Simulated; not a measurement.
A run for the program: R-B3LYP-D3(BJ)/def2-TZVP on NH3 (SMILES N).

Input:
```yaml
crystal:
  periodic: [false, false, false]
  atoms:
    - {symbol: N, position_ang: [-0.00000000, -0.00002154, 0.27906895]}
    - {symbol: H, position_ang: [0.00000000, 0.94280475, -0.09306203]}
    - {symbol: H, position_ang: [0.81651493, -0.47144161, -0.09305346]}
    - {symbol: H, position_ang: [-0.81651493, -0.47144161, -0.09305346]}
basis:
  gaussian:
    orbitals: def2-TZVP
hamiltonian:
  xc: b3lyp
  dispersion: d3bj
accuracy: high
phonons: {}
scf: {lower_state_search: off}
```

It printed:

```
WARN dft: RAYON_NUM_THREADS=4 ignored (pool sized by the plan → 4); use --threads N
Functional definition: B3LYP
these checks for a lower state are left out or cut short: stability, starts, cluster_reference, orbital_swaps, neighbouring_geometries, increment
integrals: 0.02 GiB planned
893 factors; integrals over basis functions are off by at most 2.0e-9 eV
mean field: 0.12 GiB planned
mean field evaluation 1: about -1533.3592 eV, gradient 5.9e1 eV
mean field evaluation 2: about -1525.4142 eV, gradient 8.1e1 eV
mean field evaluation 4: about -1539.7765 eV, gradient 1.9e-1 eV
mean field evaluation 8: about -1539.7748 eV, gradient 5.5e-3 eV
mean field evaluation 16: about -1539.7748 eV, gradient 7.1e-8 eV
mean field -1539.77475506 eV, -56.5856785516 hartree, gradient 7.1e-8 eV, S^2 0.000000; 0 other end points of the search recorded, 0 dependent functions left out
the calculation of the forces begins
reference -1539.77478325 eV, -56.5856795875 hartree; 5, 5 occupied and 44, 44 virtual orbitals, 893 factors
these checks for a lower state are left out or cut short: stability, starts, cluster_reference, orbital_swaps, neighbouring_geometries, increment
integrals: 0.02 GiB planned
893 factors; integrals over basis functions are off by at most 2.0e-9 eV
mean field: 0.12 GiB planned
mean field -1539.77455924 eV, -56.5856713555 hartree, gradient 3.9e-8 eV, S^2 0.000000; 0 other end points of the search recorded, 0 dependent functions left out
the calculation of the forces begins
reference -1539.77458743 eV, -56.5856723915 hartree; 5, 5 occupied and 44, 44 virtual orbitals, 893 factors
these checks for a lower state are left out or cut short: stability, starts, cluster_reference, orbital_swaps, neighbouring_geometries, increment
integrals: 0.02 GiB planned
893 factors; integrals over basis functions are off by at most 2.0e-9 eV
mean field: 0.12 GiB planned
mean field -1539.77456115 eV, -56.5856714255 hartree, gradient 4.0e-8 eV, S^2 0.000000; 0 other end points of the search recorded, 0 dependent functions left out
the calculation of the forces begins
reference -1539.77458933 eV, -56.5856724613 hartree; 5, 5 occupied and 44, 44 virtual orbitals, 893 factors
these checks for a lower state are left out or cut short: stability, starts, cluster_reference, orbital_swaps, neighbouring_geometries, increment
integrals: 0.02 GiB planned
893 factors; integrals over basis functions are off by at most 2.0e-9 eV
mean field: 0.12 GiB planned
mean field evaluation 32: about -1539.7764 eV, gradient 1.7e-1 eV
mean field -1539.77462630 eV, -56.5856738197 hartree, gradient 6.4e-8 eV, S^2 0.000000; 0 other end points of the search recorded, 0 dependent functions left out
the calculation of the forces begins
reference -1539.77465452 eV, -56.5856748570 hartree; 5, 5 occupied and 44, 44 virtual orbitals, 893 factors
these checks for a lower state are left out or cut short: stability, starts, cluster_reference, orbital_swaps, neighbouring_geometries, increment
integrals: 0.02 GiB planned
893 factors; integrals over basis functions are off by at most 2.0e-9 eV
mean field: 0.12 GiB planned
mean field -1539.77462700 eV, -56.5856738454 hartree, gradient 6.4e-8 eV, S^2 0.000000; 0 other end points of the search recorded, 0 dependent functions left out
the calculation of the forces begins
reference -1539.77465515 eV, -56.5856748800 hartree; 5, 5 occupied and 44, 44 virtual orbitals, 893 factors
these checks for a lower state are left out or cut short: stability, starts, cluster_reference, orbital_swaps, neighbouring_geometries, increment
integrals: 0.02 GiB planned
893 factors; integrals over basis functions are off by at most 2.0e-9 eV
mean field: 0.12 GiB planned
mean field -1539.77463302 eV, -56.5856740669 hartree, gradient 3.5e-8 eV, S^2 0.000000; 0 other end points of the search recorded, 0 dependent functions left out
the calculation of the forces begins
reference -1539.77466124 eV, -56.5856751037 hartree; 5, 5 occupied and 44, 44 virtual orbitals, 893 factors
these checks for a lower state are left out or cut short: stability, starts, cluster_reference, orbital_swaps, neighbouring_geometries, increment
integrals: 0.02 GiB planned
893 factors; integrals over basis functions are off by at most 2.0e-9 eV
mean field: 0.12 GiB planned
mean field -1539.77463298 eV, -56.5856740654 hartree, gradient 3.2e-8 eV, S^2 0.000000; 0 other end points of the search recorded, 0 dependent functions left out
the calculation of the forces begins
reference -1539.77466115 eV, -56.5856751005 hartree; 5, 5 occupied and 44, 44 virtual orbitals, 893 factors
these checks for a lower state are left out or cut short: stability, starts, cluster_reference, orbital_swaps, neighbouring_geometries, increment
integrals: 0.02 GiB planned
893 factors; integrals over basis functions are off by at most 2.0e-9 eV
mean field: 0.12 GiB planned
mean field -1539.77473616 eV, -56.5856778569 hartree, gradient 3.3e-8 eV, S^2 0.000000; 0 other end points of the search recorded, 0 dependent functions left out
the calculation of the forces begins
reference -1539.77476433 eV, -56.5856788924 hartree; 5, 5 occupied and 44, 44 virtual orbitals, 893 factors
these checks for a lower state are left out or cut short: stability, starts, cluster_reference, orbital_swaps, neighbouring_geometries, increment
integrals: 0.02 GiB planned
893 factors; integrals over basis functions are off by at most 2.0e-9 eV
mean field: 0.12 GiB planned
mean field evaluation 64: about -1539.7766 eV, gradient 7.9e-2 eV
mean field -1539.77473569 eV, -56.5856778398 hartree, gradient 3.5e-8 eV, S^2 0.000000; 0 other end points of the search recorded, 0 dependent functions left out
the calculation of the forces begins
reference -1539.77476389 eV, -56.5856788761 hartree; 5, 5 occupied and 44, 44 virtual orbitals, 893 factors
these checks for a lower state are left out or cut short: stability, starts, cluster_reference, orbital_swaps, neighbouring_geometries, increment
integrals: 0.02 GiB planned
893 factors; integrals over basis functions are off by at most 2.0e-9 eV
mean field: 0.12 GiB planned
mean field -1539.77465869 eV, -56.5856750100 hartree, gradient 2.3e-8 eV, S^2 0.000000; 0 other end points of the search recorded, 0 dependent functions left out
the calculation of the forces begins
reference -1539.77468690 eV, -56.5856760466 hartree; 5, 5 occupied and 44, 44 virtual orbitals, 893 factors
these checks for a lower state are left out or cut short: stability, starts, cluster_reference, orbital_swaps, neighbouring_geometries, increment
integrals: 0.02 GiB planned
893 factors; integrals over basis functions are off by at most 2.0e-9 eV
mean field: 0.12 GiB planned
mean field -1539.77465941 eV, -56.5856750364 hartree, gradient 2.0e-8 eV, S^2 0.000000; 0 other end points of the search recorded, 0 dependent functions left out
the calculation of the forces begins
reference -1539.77468757 eV, -56.5856760716 hartree; 5, 5 occupied and 44, 44 virtual orbitals, 893 factors
these checks for a lower state are left out or cut short: stability, starts, cluster_reference, orbital_swaps, neighbouring_geometries, increment
integrals: 0.02 GiB planned
893 factors; integrals over basis functions are off by at most 2.0e-9 eV
mean field: 0.12 GiB planned
mean field -1539.77471157 eV, -56.5856769533 hartree, gradient 1.4e-8 eV, S^2 0.000000; 0 other end points of the search recorded, 0 dependent functions left out
the calculation of the forces begins
reference -1539.77473974 eV, -56.5856779887 hartree; 5, 5 occupied and 44, 44 virtual orbitals, 893 factors
these checks for a lower state are left out or cut short: stability, starts, cluster_reference, orbital_swaps, neighbouring_geometries, increment
integrals: 0.02 GiB planned
893 factors; integrals over basis functions are off by at most 2.0e-9 eV
mean field: 0.12 GiB planned
mean field -1539.77471068 eV, -56.5856769207 hartree, gradient 1.6e-8 eV, S^2 0.000000; 0 other end points of the search recorded, 0 dependent functions left out
the calculation of the forces begins
reference -1539.77473888 eV, -56.5856779571 hartree; 5, 5 occupied and 44, 44 virtual orbitals, 893 factors
these checks for a lower state are left out or cut short: stability, starts, cluster_reference, orbital_swaps, neighbouring_geometries, increment
integrals: 0.02 GiB planned
893 factors; integrals over basis functions are off by at most 2.0e-9 eV
mean field: 0.12 GiB planned
mean field evaluation 96: about -1539.7747 eV, gradient 2.2e-5 eV
mean field -1539.77473513 eV, -56.5856778193 hartree, gradient 3.5e-8 eV, S^2 0.000000; 0 other end points of the search recorded, 0 dependent functions left out
the calculation of the forces begins
reference -1539.77476330 eV, -56.5856788545 hartree; 5, 5 occupied and 44, 44 virtual orbitals, 893 factors
these checks for a lower state are left out or cut short: stability, starts, cluster_reference, orbital_swaps, neighbouring_geometries, increment
integrals: 0.02 GiB planned
893 factors; integrals over basis functions are off by at most 2.0e-9 eV
mean field: 0.12 GiB planned
mean field -1539.77473424 eV, -56.5856777864 hartree, gradient 4.1e-8 eV, S^2 0.000000; 0 other end points of the search recorded, 0 dependent functions left out
the calculation of the forces begins
reference -1539.77476244 eV, -56.5856788229 hartree; 5, 5 occupied and 44, 44 virtual orbitals, 893 factors
Total energy: -1539.80795964 eV, -56.5868987975 hartree
Atom 0 at     0.000000    -0.000022     0.279069 Å, force    -0.000000    -0.000133    -0.000317 eV/Å
Atom 1 at     0.000000     0.942805    -0.093062 Å, force    -0.000000    -0.000507     0.000071 eV/Å
Atom 2 at     0.816515    -0.471442    -0.093053 Å, force    -0.000524     0.000320     0.000123 eV/Å
Atom 3 at    -0.816515    -0.471442    -0.093053 Å, force     0.000524     0.000320     0.000123 eV/Å
Dipole moment:     0.000000    -0.000003    -0.348465 e Å
Vibrations: 1025.36 1670.91 1670.93 3463.94 3584.35 3584.40 cm⁻¹, zero-point energy 0.929875 eV
Checks for a lower state left out: stability, starts, cluster_reference, orbital_swaps, neighbouring_geometries, increment
```

Self-consistency was reached.

Cost: roughly 15 core-seconds.
